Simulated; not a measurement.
Reactions of `O=C=[N][Ga]([F])[F]`.

Isolated molecules relaxed with PBE0-D4/def2-TZVP; ΔE leaves out vibrations. CCSD(T)/CBS adds triple-zeta CCSD(T) − MP2 to the extrapolated MP2 energy (def2 sets, frozen cores). This one scheme is used for every species, atoms too. DFT in def2-TZVPP. No spin–orbit coupling; open shells (•) take unrestricted orbitals. Spin–orbit coupling would lower the free atoms: a little for C, F, O; clearly for Ga. def2 core potentials past Kr. Bonds to Br, Ga, Se, Sn are less sure, by a few kJ/mol each and by 10 to 20 or more in all where they break to atoms, as the def2 sets lack core-valence functions. Scalar relativity is left out up to krypton. Each species was taken in one conformer, which may not be the lowest.

| reaction | r2SCAN-D4 (kJ/mol) | PBE-D4 (kJ/mol) | PBE0-D4 (kJ/mol) |
| --- | --- | --- | --- |
| `O=C=[N][Ga]([F])[F]` + H–F → `[F][Ga]([F])[F]` + `N=C=O` | -6 | -5 | 3 |
| `O=C=[N][Ga]([F])[F]` + NH₃ → `[NH2][Ga]([F])[F]` + `N=C=O` | 24 | 20 | 25 |
| `O=C=[N][Ga]([F])[F]` + silanol → `[F][Ga]([F])[O][SiH3]` + `N=C=O` | 3 | 4 | 7 |
| `O=C=[N][Ga]([F])[F]` → C• + 2 F• + Ga• + N• + O• | 2671 | 2788 | 2645 |
| `O=C=[N][Ga]([F])[F]` + `[F][SnH2][SH]` → `[F][Ga]([F])[SH]` + `O=C=[N][SnH2][F]` | -8 | -9 | -7 |
| `O=C=[N][Ga]([F])[F]` + CH₃SH → `C[S][Ga]([F])[F]` + `N=C=O` | -29 | -36 | -28 |
| `O=C=[N][Ga]([F])[F]` + HBr → `[F][Ga]([F])[Br]` + `N=C=O` | -56 | -58 | -55 |
| `O=C=[N][Ga]([F])[F]` → `[F][Ga][F]`• + `[N]=C=O`• | 401 | 396 | 411 |
| `O=C=[N][Ga]([F])[F]` + H₂Se → `[F][Ga]([F])[SeH]` + `N=C=O` | -44 | -51 | -45 |

(1) Give the CCSD(T)/CBS values in the same order. (Estimate.)

Largest T1 diagnostic: 0.026, for `[N]=C=O`•, so its coupled-cluster energy is less sure.

Results:

(1) The calculation gave: 9, 24, 6, 2642, -8, -21, -48, 437, -38 kJ/mol.

Wall-clock times of runs on species here (2 to 8 atoms): PBE-D4/def2-TZVPP single point (19 runs), 0.2 to 12 s each on 2 to 4 threads; r2SCAN-D4/def2-TZVPP single point (19 runs), 0.5 to 20 s each on 2 to 4 threads; CCSD(T)/def2-TZVPP single point (19 runs), 0.25 s to 2.8 min each on 2 to 4 threads, plus one NVIDIA H100 GPU for 2 of the runs; PBE0-D4/def2-TZVP vibrational analysis (19 runs), 1.2 s to 2.5 min each on 2 to 4 threads. They ran on various AMD EPYC, Arm Neoverse and Intel Xeon processors (where recorded). Some hosts and some GPUs were shared with other jobs. The program was a development build.
